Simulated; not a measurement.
## Nudged elastic band run: GaH4

The input (input.yaml):

```yaml
crystal:
  periodic: [false, false, false]
  atoms:
    - { symbol: Ga, position_ang: [-0.00296, -0.391554, -0.724843] }
    - { symbol: H, position_ang: [0.0004, -0.218658, 2.883089] }
    - { symbol: H, position_ang: [1.387697, 0.17202, -1.29531] }
    - { symbol: H, position_ang: [-1.388426, 0.174955, -1.304943] }
    - { symbol: H, position_ang: [0.003289, 0.263238, 3.472007] }
magnetization:
  spin_polarized: true
  initial_magnetization: 1
basis:
  gaussian: { orbitals: def2-SVP }
hamiltonian:
  xc: b3lyp
neb:
  order_check: false
  images: 5
  f_tol: 0.05
  max_iterations: 60
  final_atoms:
    - { symbol: Ga, position_ang: [-0.00019652, -0.00516361, -0.77598134] }
    - { symbol: H, position_ang: [0.00035896, 0.00931992, 3.10386059] }
    - { symbol: H, position_ang: [1.38746448, -0.00962774, -1.5817396] }
    - { symbol: H, position_ang: [-1.3880759, -0.00665426, -1.58137606] }
    - { symbol: H, position_ang: [0.00044898, 0.01212669, 3.86523641] }
  initial_path:
    images:
      - { positions_ang: [[-0.00296, -0.391554, -0.724843], [0.0004, -0.218658, 2.883089], [1.387697, 0.17202, -1.29531], [-1.388426, 0.174955, -1.304943], [0.003289, 0.263238, 3.472007]] }
      - { positions_ang: [[-0.00194512, -0.26185815, -0.48322699], [0.00021014, -0.14412478, 2.52872264], [1.37839583, 0.11230749, -1.12513754], [-1.3787523, 0.1152347, -1.1316901], [0.00209145, 0.17844175, 3.24133199]] }
      - { positions_ang: [[-0.00093024, -0.13216231, -0.24161098], [2.029e-05, -0.06959156, 2.17435629], [1.36909467, 0.05259497, -0.95496509], [-1.36907861, 0.05551439, -0.9584372], [0.00089389, 0.0936455, 3.01065698]] }
      - { positions_ang: [[8.465e-05, -0.00246646, 5.03e-06], [-0.00016957, 0.00494167, 1.81998993], [1.3597935, -0.00711754, -0.78479263], [-1.35940491, -0.00420591, -0.7851843], [-0.00030366, 0.00884925, 2.77998197]] }
      - { positions_ang: [[-9.08e-06, -0.00336551, -0.2586571], [6.61e-06, 0.00640108, 2.24794682], [1.36901716, -0.00795427, -1.05044162], [-1.36896191, -0.00502203, -1.05058155], [-5.278e-05, 0.00994173, 3.14173345]] }
      - { positions_ang: [[-0.0001028, -0.00426456, -0.51731922], [0.00018278, 0.0078605, 2.6759037], [1.37824082, -0.008791, -1.31609061], [-1.37851891, -0.00583815, -1.3159788], [0.0001981, 0.01103421, 3.50348493]] }
      - { positions_ang: [[-0.00019652, -0.00516361, -0.77598134], [0.00035896, 0.00931992, 3.10386059], [1.38746448, -0.00962774, -1.5817396], [-1.3880759, -0.00665426, -1.58137606], [0.00044898, 0.01212669, 3.86523641]] }
```

Launched with:

```bash
$ dft run input.yaml --threads 1 --pin off --max-ram 2048MiB --backend cpu --events-out ev --progress --plain --runs-dir out
```

Output, in part (warnings, iteration lines, the closing report on the highest movable image, with atoms numbered from 0):

```
NEB end point (image 0): max|allowed force component| = 1.366e-2 eV/Å (the criterion of neb.relax_end_points is 1.000e-2)
NEB end point (image 6): max|allowed force component| = 1.856e-3 eV/Å (the criterion of neb.relax_end_points is 1.000e-2)
WARN: NEB: the barrier is in doubt: the path turns back at the climbing image. Check it with more images (neb.images), a lower neb.f_tol or relaxed end points
NEB iter   1: max|band force component| = 2.745e0 eV/Å  barrier→ = 0.6287 eV  barrier← = 0.6290 eV  Δτ_max = 0.1948 Å  (184 SCF iters)
NEB iter   2: max|band force component| = 2.516e0 eV/Å  barrier→ = 0.4785 eV  barrier← = 0.4788 eV  Δτ_max = 0.1194 Å  (130 SCF iters)
NEB iter   3: max|band force component| = 9.661e-1 eV/Å  barrier→ = 0.1935 eV  barrier← = 0.1939 eV  Δτ_max = 0.2000 Å  (129 SCF iters)
NEB iter   4: max|band force component| = 4.409e-1 eV/Å  barrier→ = 0.0762 eV  barrier← = 0.0766 eV  CI = image 3  Δτ_max = 0.2000 Å  (136 SCF iters)
NEB iter   5: max|band force component| = 1.383e0 eV/Å  barrier→ = 0.0705 eV  barrier← = 0.0709 eV  CI = image 3  Δτ_max = 0.1021 Å  (135 SCF iters)
NEB iter   6: max|band force component| = 1.132e0 eV/Å  barrier→ = 0.0739 eV  barrier← = 0.0743 eV  CI = image 3  Δτ_max = 0.1975 Å  (131 SCF iters)
NEB iter   7: max|band force component| = 4.020e-1 eV/Å  barrier→ = 0.0340 eV  barrier← = 0.0344 eV  CI = image 3  Δτ_max = 0.2000 Å  (131 SCF iters)
NEB iter   8: max|band force component| = 8.791e-2 eV/Å  barrier→ = 0.0151 eV  barrier← = 0.0155 eV  CI = image 3  Δτ_max = 0.2000 Å  (133 SCF iters)
NEB iter   9: max|band force component| = 8.853e-1 eV/Å  barrier→ = 0.0262 eV  barrier← = 0.0266 eV  CI = image 4  Δτ_max = 0.0994 Å  (128 SCF iters)
NEB iter  10: max|band force component| = 8.338e-1 eV/Å  barrier→ = 0.0150 eV  barrier← = 0.0154 eV  CI = image 4  Δτ_max = 0.1671 Å  (130 SCF iters)
NEB iter  11: max|band force component| = 4.792e-1 eV/Å  barrier→ = 0.0019 eV  barrier← = 0.0023 eV  CI = image 3  Δτ_max = 0.0867 Å  (130 SCF iters)
NEB iter  12: max|band force component| = 6.470e-2 eV/Å  barrier→ = 0.0015 eV  barrier← = 0.0019 eV  CI = image 3  Δτ_max = 0.1600 Å  (125 SCF iters)
NEB iter  13: max|band force component| = 3.417e-1 eV/Å  barrier→ = 0.0053 eV  barrier← = 0.0057 eV  CI = image 4  Δτ_max = 0.0808 Å  (127 SCF iters)
NEB iter  14: max|band force component| = 2.273e-1 eV/Å  barrier→ = 0.0027 eV  barrier← = 0.0030 eV  CI = image 4  Δτ_max = 0.0637 Å  (129 SCF iters)
NEB iter  15: max|band force component| = 6.952e-2 eV/Å  barrier→ = 0.0015 eV  barrier← = 0.0018 eV  CI = image 4  Δτ_max = 0.0486 Å  (124 SCF iters)
NEB iter  16: max|band force component| = 1.885e-2 eV/Å  barrier→ = 0.0007 eV  barrier← = 0.0011 eV  CI = image 4  Δτ_max = 0.0000 Å  (249 SCF iters)
Total energy: -52435.43626588 eV, -1926.9667407560 hartree
Atom 0 at     0.000722     0.231787    -0.696943 Å, force     0.000229    -0.001129    -0.009026 eV/Å
Atom 1 at    -0.001075     0.126248     2.930034 Å, force     0.000118    -0.001357     0.012539 eV/Å
Atom 2 at     1.388184    -0.114447    -1.425730 Å, force    -0.005142     0.000624     0.001371 eV/Å
Atom 3 at    -1.388414    -0.111227    -1.424015 Å, force     0.004893     0.000534     0.001217 eV/Å
Atom 4 at     0.000584    -0.132359     3.646654 Å, force    -0.000099     0.001328    -0.006101 eV/Å
Dipole moment:     0.000065     0.022553     0.038422 e Å
```

The forces met the threshold. The top lies less than 8 meV above the higher end, about what the thresholds resolve: the motion is nearly free. A vibrational analysis at the climbing image gives no mode beyond 40i cm⁻¹: the surface is too flat there to confirm a saddle point.

Final band:

| image | path coordinate (Å) | energy (kcal/mol) |
| --- | --- | --- |
| 0 | 0.00 | 0.0 |
| 1 | 0.42 | 0.0 |
| 2 | 0.84 | 0.0 |
| 3 | 1.25 | 0.0 |
| 4 | 1.67 | 0.0 |
| 5 | 1.95 | 0.0 |
| 6 | 2.23 | 0.0 |

The run took 2.3 min on 1 thread of Arm Neoverse V1, with other jobs on the host, peak memory 0.12 GiB.
